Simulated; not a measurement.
All-electron atom: Es in [Rn] 5f11 7s1.75 6d0.25 (fractional occupations, a model configuration).

Method: scalar-relativistic Kohn-Sham, r2SCAN, spin-polarised, spherical densities, finite nucleus; open shells are filled with parallel spins first (spin-orbit coupling, left out, can overturn this in heavy ions); meta-GGA in the generalised Kohn-Sham scheme; Fermi nuclear charge, rms radius 5.85 fm (estimated from 0.836 A^(1/3) + 0.57 fm); computed with a radial shooting solver on a logarithmic mesh with Libxc functionals.

Energy parts (hartree):
| part | energy |
|---|---|
| total | -33798.5692 |
| kinetic | 41075.7483 |
| electron-nucleus | -86787.0801 |
| Hartree | 12453.0516 |
| exchange-correlation | -540.2890 |

Orbitals (lengths in bohr, moments of r in powers of bohr; r(90%) holds 90 % of the orbital's charge):
| orbital | occ. | eigenvalue (hartree) | r(90%) |
|---|---|---|---|
| 1s down | 1 | -5113.156 | 0.0228 |
| 1s up | 1 | -5113.156 | 0.0228 |
| 2s up | 1 | -985.4202 | 0.0802 |
| 2s down | 1 | -985.4200 | 0.0802 |
| 2p up | 3 | -795.6822 | 0.0799 |
| 2p down | 3 | -795.6819 | 0.0799 |
| 3s up | 1 | -255.1170 | 0.194 |
| 3s down | 1 | -255.0954 | 0.194 |
| 3p up | 3 | -203.1787 | 0.207 |
| 3p down | 3 | -203.1557 | 0.207 |
| 3d up | 5 | -162.9806 | 0.195 |
| 3d down | 5 | -162.9630 | 0.195 |
| 4s up | 1 | -67.99475 | 0.406 |
| 4s down | 1 | -67.98492 | 0.406 |
| 4p up | 3 | -51.03196 | 0.445 |
| 4p down | 3 | -51.02615 | 0.445 |
| 4d up | 5 | -35.64122 | 0.471 |
| 4d down | 5 | -35.63359 | 0.471 |
| 4f up | 7 | -20.00567 | 0.476 |
| 4f down | 7 | -19.98820 | 0.476 |
| 5s up | 1 | -15.59187 | 0.817 |
| 5s down | 1 | -15.53410 | 0.816 |
| 5p up | 3 | -10.21491 | 0.932 |
| 5p down | 3 | -10.13505 | 0.930 |
| 5d up | 5 | -4.97126 | 1.10 |
| 5d down | 5 | -4.87685 | 1.10 |
| 6s up | 1 | -2.21007 | 1.82 |
| 6s down | 1 | -2.13826 | 1.84 |
| 6p up | 3 | -0.95451 | 2.36 |
| 6p down | 3 | -0.90742 | 2.39 |
| 5f up | 7 | -0.20600 | 1.85 |
| 7s up | 1 | -0.15792 | 5.80 |
| 7s down | 0.75 | -0.13863 | 6.06 |
| 5f down | 4 | -0.12046 | 1.93 |
| 6d up | 0.25 | -0.02593 | 6.60 |
| 6d down | 0 | -0.00224 | 6.13 |

The highest occupied level is 6d up at -0.706 eV. The electron density at the nucleus is 1.255e+07 e/bohr^3 (large components only). The density falls to 0.001 e/bohr^3 at r = 5.07 bohr. Summed over all electrons, <r^2> = 90.90 bohr^2, which gives a Langevin (diamagnetic) susceptibility term of -72 x 10^-6 cm^3/mol. The spin density at the nucleus is 63.37 e/bohr^3 (1s 0.37, 2s -1.27, 3s -22.56, 4s 29.35, 5s -82.57, 6s 68.32, 7s 71.73). Spin moment in Bohr magnetons: 3.5.

Timing: the calculation behind this took 0.35 s of wall time on one thread (processor not recorded).
